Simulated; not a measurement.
Md IV, 98 electrons, occupied as [Rn] 5f12 (the NIST ground configuration).

All-electron calculation, non-relativistic Kohn-Sham, PBE, spin-polarised, spherical densities, point nucleus; open shells are filled with parallel spins first (spin-orbit coupling, left out, can overturn this in heavy ions); relativity is left out, which matters for an element this heavy. Program: a radial shooting solver on a logarithmic mesh with Libxc functionals.

Energy parts (eV):
total: -871691.01
kinetic: 871532.41
electron-nucleus: -2066102.33
Hartree: 336683.28
exchange-correlation: -13804.38

Orbitals (lengths in bohr, moments of r in powers of bohr):
\begin{tabular}{lrrrr}
orbital & occ. & eigenvalue (eV) & <r^2> & <r^4> \\ \hline
1s down & 1 & -121972.5 & 0.0002990 & 2.249e-07 \\
1s up & 1 & -121972.5 & 0.0002990 & 2.249e-07 \\
2s up & 1 & -21577.53 & 0.004558 & 0.00003465 \\
2s down & 1 & -21577.50 & 0.004558 & 0.00003465 \\
2p up & 3 & -20943.98 & 0.003338 & 0.00002136 \\
2p down & 3 & -20943.96 & 0.003338 & 0.00002136 \\
3s up & 1 & -5621.216 & 0.02707 & 0.001082 \\
3s down & 1 & -5620.777 & 0.02707 & 0.001082 \\
3p up & 3 & -5304.703 & 0.02458 & 0.0009294 \\
3p down & 3 & -5304.299 & 0.02458 & 0.0009293 \\
3d up & 5 & -4713.218 & 0.01843 & 0.0005811 \\
3d down & 5 & -4712.918 & 0.01843 & 0.0005811 \\
4s up & 1 & -1502.809 & 0.1177 & 0.01951 \\
4s down & 1 & -1502.645 & 0.1177 & 0.01950 \\
4p up & 3 & -1351.735 & 0.1170 & 0.01965 \\
4p down & 3 & -1351.560 & 0.1169 & 0.01964 \\
4d up & 5 & -1068.715 & 0.1133 & 0.01941 \\
4d down & 5 & -1068.505 & 0.1133 & 0.01940 \\
4f up & 7 & -672.6170 & 0.1009 & 0.01735 \\
4f down & 7 & -672.2846 & 0.1008 & 0.01733 \\
5s up & 1 & -349.5284 & 0.4740 & 0.3129 \\
5s down & 1 & -348.2306 & 0.4735 & 0.3124 \\
5p up & 3 & -287.4811 & 0.5088 & 0.3669 \\
5p down & 3 & -286.1520 & 0.5083 & 0.3664 \\
5d up & 5 & -176.9740 & 0.6073 & 0.5500 \\
5d down & 5 & -175.5963 & 0.6071 & 0.5503 \\
6s up & 1 & -67.4752 & 2.382 & 8.130 \\
6s down & 1 & -66.7599 & 2.403 & 8.284 \\
6p up & 3 & -49.9922 & 2.966 & 12.96 \\
6p down & 3 & -49.4348 & 2.999 & 13.26 \\
5f up & 7 & -45.2197 & 1.101 & 2.296 \\
5f down & 5 & -43.9257 & 1.115 & 2.380 \\
\end{tabular}

The highest occupied level is 5f down at -43.926 eV. Summed over all electrons, <r^2> = 49.93 bohr^2, which gives a Langevin (diamagnetic) susceptibility term of -39.5 x 10^-6 cm^3/mol. For comparison, the ionisation energy in NIST's Atomic Spectra Database is 40.0 eV (semi-empirical). In exact Kohn-Sham theory the highest level is minus the ionisation energy, but local and semilocal functionals leave it too shallow, through self-interaction and a potential that decays too fast; potentials with the right tail come closer. Virial ratio -V/T = 2.00018.

Timing: the run behind this took 0.28 s on one thread (processor not recorded).
